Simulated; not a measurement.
Tuning the range parameter of LC-ωPBE so that −HOMO meets the ionisation energy; basis def2-SVP. System: Fe(CO)5 (FeC₅O₅). Charge 0, multiplicity 1. Geometry: r2SCAN-D4/def2-SVP. The ionised state is a doublet.

Geometry of the singlet:

```xyz
11

Fe    0.000    0.000    0.000
C     0.851   -1.543    0.350
O     1.394   -2.528    0.573
C    -0.852    1.543   -0.350
O    -1.396    2.527   -0.574
C     1.232    0.399   -1.238
O     2.023    0.655   -2.032
C     0.239    0.517    1.698
O     0.392    0.849    2.789
C    -1.469   -0.915   -0.460
O    -2.413   -1.503   -0.755
```

```csv
ω (1/bohr),HOMO (eV),LUMO (eV),vertical IE (eV),HOMO + IE (eV)
0.1,-7.53,-0.68,8.83,1.31
0.2,-8.54,0.41,8.77,0.23
0.3,-9.17,1.08,8.64,-0.53
```

Estimate the row for 0.15 bohr⁻¹.


```json
{"ω (1/bohr)": "0.15", "HOMO (eV)": "-8.09", "LUMO (eV)": "-0.08", "vertical IE (eV)": "8.81", "HOMO + IE (eV)": "0.72"}
```

Where does the tuning condition hold?

Near ω = 0.23 bohr⁻¹, by linear interpolation.

Timing: 8 timed runs behind this (inputs of 11 atoms) needed 1.8 to 11 s of wall time each (median 4.8 s), on 4 threads of Intel Xeon 6975P-C. The hosts were shared, so the times are rough. The program was a development build.
